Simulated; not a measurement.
Coulomb parameter of the 6d shell of neutral seaborgium in the model configuration [Rn] 5f14 6d5 7s1, as a second difference U = [E(n + 0.25) + E(n - 0.25) - 2 E(n)] / (0.25)^2 with all orbitals relaxed. "Bare": the charge of the atom changes with n. "Screened": the 7s shell takes up the change at fixed total charge, which measures U(6d,6d) + U(7s,7s) - 2 U(6d,7s). Calculated with a radial shooting solver on a logarithmic mesh with Libxc functionals: scalar-relativistic Kohn-Sham, PBEsol, spin-unpolarised, spherical densities, finite nucleus; Fermi nuclear charge, rms radius 5.97 fm (estimated from 0.836 A^(1/3) + 0.57 fm).

| case | configuration | E - E(n) (eV) |
|---|---|---|
| start | [Rn] 5f14 6d5 7s1 | 0.000 |
| bare +0.25 | [Rn] 5f14 6d5.25 7s1 | -0.585 |
| bare -0.25 | [Rn] 5f14 6d4.75 7s1 | 1.010 |
| screened +0.25 | [Rn] 5f14 6d5.25 7s0.75 | 0.852 |
| screened -0.25 | [Rn] 5f14 6d4.75 7s1.25 | -0.839 |

U(bare) = 6.803 eV, U(screened by 7s) = 0.203 eV, against the Slater integral F0(6d,6d) = 10.241 eV with frozen orbitals. The step up makes a negative ion, whose loosely bound charge lowers the bare value.

Run times: 5 timed runs behind this took 0.21 to 0.23 s of wall time each (median 0.21 s), on one thread (processor not recorded).
